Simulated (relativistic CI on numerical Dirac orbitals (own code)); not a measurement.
# Calculated levels, Pu⁴¹⁺

Method of calculation: Dirac-Coulomb-Breit CI, KLI orbitals optimised for each configuration, model QED, unscaled Slater integrals (own radial code, finite nucleus).

Configurations in the expansion (outside the closed core [Ar] 3d10 4p6 4d10): 4s2.4f7, 4s2.4f6.5s, 4s2.4f5.5s2, 4s.4f8, 4f9, 4f7.5s2. Levels of other configurations are missing.

The lowest level is 4s2.4f7 6P°_7/2, with 26 % of that term; Hund's rules for 4s2.4f7 give 8S° with J = 7/2, of which the calculation keeps J, while another term leads.

```csv
No.,Configuration,Term,J,E (cm⁻¹),%,Next component (%),jj configuration (%)
1,4s2.4f7,6P°,7/2,0,26,20 4D°,4f7/2 (68)
2,4s2.4f7,8S°,7/2,72995,28,18 4H°,4f5/2^5 4f7/2^2 (49)
3,4s2.4f7,4D°,5/2,123610,20,19 6D°,4f5/2^5 4f7/2^2 (87)
4,4s2.4f7,4H°,9/2,126315,24,16 4G°,4f5/2^5 4f7/2^2 (94)
5,4s2.4f7,4K°,17/2,138088,32,21 6I°,4f5/2^5 4f7/2^2 (90)
6,4s2.4f7,4H°,7/2,144831,17,15 6I°,4f5/2^5 4f7/2^2 (65)
7,4s2.4f7,6I°,11/2,153253,21,19 4H°,4f5/2^5 4f7/2^2 (83)
8,4s2.4f7,6P°,3/2,155789,30,19 6D°,4f5/2^5 4f7/2^2 (67)
9,4s2.4f7,4H°,13/2,159958,20,19 6I°,4f5/2^5 4f7/2^2 (84)
10,4s2.4f7,6F°,9/2,170734,15,13 4G°,4f5/2^5 4f7/2^2 (80)
11,4s2.4f7,6I°,15/2,174391,29,23 4K°,4f5/2^5 4f7/2^2 (69)
12,4s2.4f7,4D°,7/2,187138,24,18 2F°,4f5/2^5 4f7/2^2 (47)
13,4s2.4f7,6D°,5/2,193201,20,17 4G°,4f5/2^5 4f7/2^2 (67)
14,4s2.4f7,6G°,11/2,195922,23,20 4H°,4f5/2^5 4f7/2^2 (79)
15,4s2.4f7,4H°,13/2,211267,20,19 6H°,4f5/2^5 4f7/2^2 (79)
16,4s2.4f7,4D°,3/2,217394,30,24 4F°,4f5/2^5 4f7/2^2 (61)
17,4s2.4f7,6D°,9/2,218164,26,21 4F°,4f5/2^4 4f7/2^3 (82)
18,4s2.4f7,4G°,7/2,218180,20,16 4F°,4f5/2^5 4f7/2^2 (69)
19,4s2.4f7,6I°,17/2,226782,35,25 4N°,4f5/2^4 4f7/2^3 (86)
20,4s2.4f7,6P°,5/2,233376,38,16 4D°,4f5/2^4 4f7/2^3 (70)
21,4s2.4f7,6I°,11/2,235205,37,18 4G°,4f5/2^4 4f7/2^3 (79)
22,4s2.4f7,4D°,1/2,235940,53,14 6F°,4f5/2^5 4f7/2^2 (61)
23,4s2.4f7,6D°,7/2,238942,24,20 6I°,4f5/2^4 4f7/2^3 (69)
24,4s2.4f7,4G°,9/2,243988,21,20 2G°,4f5/2^5 4f7/2^2 (67)
25,4s2.4f7,6I°,13/2,244181,42,14 4H°,4f5/2^4 4f7/2^3 (70)
26,4s2.4f7,6I°,15/2,250027,30,19 2K°,4f5/2^4 4f7/2^3 (63)
27,4s2.4f7,6D°,3/2,250184,22,18 6P°,4f5/2^4 4f7/2^3 (83)
28,4s2.4f7,6D°,1/2,253093,55,19 6F°,4f5/2^4 4f7/2^3 (74)
29,4s2.4f7,4N°,19/2,258030,35,28 2M°,4f5/2^4 4f7/2^3 (98)
30,4s2.4f7,4N°,23/2,258351,40,40 2O°,4f5/2^4 4f7/2^3 (97)
31,4s2.4f7,4H°,13/2,267081,28,26 4L°,4f5/2^4 4f7/2^3 (94)
32,4s2.4f7,4G°,9/2,267120,22,16 4H°,4f5/2^4 4f7/2^3 (83)
33,4s2.4f7,2F°,5/2,267369,28,22 4G°,4f5/2^4 4f7/2^3 (56)
34,4s2.4f7,6G°,7/2,272350,31,13 2G°,4f5/2^4 4f7/2^3 (90)
35,4s2.4f7,4K°,11/2,272388,27,21 2I°,4f5/2^4 4f7/2^3 (92)
36,4s2.4f7,4N°,21/2,276102,40,21 2N°,4f5/2^4 4f7/2^3 (92)
37,4s2.4f7,4L°,15/2,279608,38,13 4M°,4f5/2^4 4f7/2^3 (87)
38,4s2.4f7,2P°,3/2,281282,22,22 6P°,4f5/2^4 4f7/2^3 (50)
39,4s2.4f7,4H°,11/2,284464,35,22 4I°,4f5/2^4 4f7/2^3 (94)
40,4s2.4f7,6D°,5/2,286778,19,19 6H°,4f5/2^4 4f7/2^3 (71)
41,4s2.4f7,6G°,9/2,289564,22,16 2G°,4f5/2^4 4f7/2^3 (85)
42,4s2.4f7,6F°,5/2,294343,33,14 4G°,4f5/2^4 4f7/2^3 (76)
43,4s2.4f7,6G°,11/2,296240,22,22 2I°,4f5/2^4 4f7/2^3 (85)
44,4s2.4f7,4G°,7/2,298114,33,19 4H°,4f5/2^4 4f7/2^3 (85)
45,4s2.4f7,2K°,15/2,298818,24,20 2L°,4f5/2^4 4f7/2^3 (95)
46,4s2.4f7,4I°,15/2,300775,31,20 4K°,4f5/2^4 4f7/2^3 (94)
47,4s2.4f7,4I°,13/2,301819,19,15 4H°,4f5/2^4 4f7/2^3 (85)
48,4s2.4f7,4L°,17/2,303772,27,25 2L°,4f5/2^4 4f7/2^3 (82)
49,4s2.4f7,4G°,7/2,304813,15,13 6P°,4f5/2^3 4f7/2^4 (53)
50,4s2.4f7,6F°,3/2,305281,35,21 6G°,4f5/2^4 4f7/2^3 (74)
51,4s2.4f7,2H°,9/2,305521,31,25 4I°,4f5/2^4 4f7/2^3 (88)
52,4s2.4f7,2M°,19/2,307337,27,26 4L°,4f5/2^4 4f7/2^3 (93)
53,4s2.4f7,2I°,13/2,311123,34,31 4I°,4f5/2^4 4f7/2^3 (92)
54,4s2.4f7,4L°,17/2,313129,33,25 4K°,4f5/2^4 4f7/2^3 (93)
55,4s2.4f7,4H°,11/2,313352,28,18 4I°,4f5/2^4 4f7/2^3 (84)
56,4s2.4f7,4H°,9/2,313458,27,19 4G°,4f5/2^4 4f7/2^3 (89)
57,4s2.4f7,4H°,13/2,315627,18,18 2I°,4f5/2^4 4f7/2^3 (83)
58,4s2.4f7,6G°,7/2,316402,17,16 6H°,4f5/2^4 4f7/2^3 (72)
59,4s2.4f7,4D°,1/2,319459,72,21 2P°,4f5/2^4 4f7/2^3 (72)
60,4s2.4f7,4D°,3/2,319901,47,21 4F°,4f5/2^4 4f7/2^3 (58)
61,4s2.4f7,4H°,7/2,324330,22,19 4F°,4f5/2^4 4f7/2^3 (76)
62,4s2.4f7,4G°,5/2,325783,42,35 2F°,4f5/2^4 4f7/2^3 (74)
63,4s2.4f7,4G°,9/2,331845,31,24 6D°,4f5/2^3 4f7/2^4 (76)
64,4s2.4f7,2I°,11/2,332147,20,19 4K°,4f5/2^4 4f7/2^3 (76)
65,4s2.4f7,4D°,5/2,337359,41,23 4P°,4f5/2^4 4f7/2^3 (89)
66,4s2.4f7,2G°,7/2,338373,26,25 4G°,4f5/2^4 4f7/2^3 (73)
67,4s2.4f7,2I°,13/2,338708,21,20 2K°,4f5/2^4 4f7/2^3 (80)
68,4s2.4f7,2L°,17/2,340827,25,22 4L°,4f5/2^4 4f7/2^3 (52)
69,4s2.4f7,4K°,15/2,341616,30,28 4L°,4f5/2^4 4f7/2^3 (88)
70,4s2.4f7,4L°,19/2,343098,45,23 4N°,4f5/2^4 4f7/2^3 (50)
```

Energies count from the lowest computed level; ° marks odd parity. Filled j subshells are mostly left out of the jj labels.

The mean weight of the leading LS term, summed over parents, in these 70 levels is 29 %, and that of the leading jj configuration (from the same eigenvectors) 77 %, so the LS labels are nominal.

At this charge energies of transitions that change n are usually good to better than 1 %, and those within a shell (Δn = 0) to a few per cent.

LS names give the leading component of a level, which can be under half, so a name can repeat, a term be missing and a line seem to break the LS rules.

Timing: the calculation behind this took 1.4 s (wall time) on one thread (processor not recorded).
